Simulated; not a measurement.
Program: an electronic-structure code. Geometries: PBE0-D4/def2-TZVP. ΔE: electronic, gas phase. CCSD(T)/CBS is the MP2 limit (def2-TZVPP, def2-QZVPP) plus CCSD(T) − MP2 in def2-TZVPP, frozen cores. This one scheme is used for every species. For Se outer-core shells are correlated without core-valence functions, which leaves a few kJ/mol of doubt a bond. Scalar relativity is left out up to krypton. One conformer a species, not always the lowest.

`CBB([SiH3])Cl` + H₂Se → `[SiH3]B(Cl)[SeH]` + `BC`  (cleavage of the B–B bond)

```
           species  CCSD(T)/CBS(def2) energy (Eh)
   `CBB([SiH3])Cl`                     -840.71089
              H₂Se                    -2401.89790
`[SiH3]B(Cl)[SeH]`                    -3176.81089
              `BC`                      -65.83255
```

Question: Work out ΔE.

Answer: ΔE = (-3176.81089) + (-65.83255) − (-840.71089) − (-2401.89790) = -0.03465 Eh = -91.0 kJ/mol.

Largest T1 diagnostic among the species: 0.013.

In def2-TZVPP, CCSD(T) changes the Hartree–Fock value by −7.5 kJ/mol (the triples alone add −3.0 kJ/mol) and MP2 changes it by −19.4 kJ/mol.

Wall times of runs on species here (3 to 12 atoms): PBE0-D4/def2-TZVPP single point (4 runs), 0.56 to 3 s each; CCSD(T)/def2-TZVPP single point (4 runs), 1.4 s to 1.7 min each. They ran on 2 to 4 threads of various AMD EPYC and Arm Neoverse processors (where recorded). Some hosts were shared with other jobs. The program was a development build.
